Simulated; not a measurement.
Harmonic frequencies (cm⁻¹) at PBE0-D4/def2-TZVP from the program: 13, 37, 82, 108, 132, 221, 264, 323, 450, 469, 531, 607, 622, 700, 708, 742, 808, 829, 862, 907, 927, 956, 957, 1152, 2200, 2212, 2216, 2596, 2632, 2693.

Each molecule was computed in one conformer, which needn't be the lowest.

Which molecule is it?
A. `COB(C)[SiH3]`
B. `[GaH2][SiH2][SnH3]`
C. `C=N/C(O)=N\C`
D. `B[SiH2]B[SiH](F)F`

D.

Wall times of runs on species here: PBE0-D4/def2-TZVP vibrational analysis (4 runs), 1.9 to 3.2 min each. They ran on 4 threads of various Arm Neoverse and Intel Xeon processors. Shared hosts; development build.
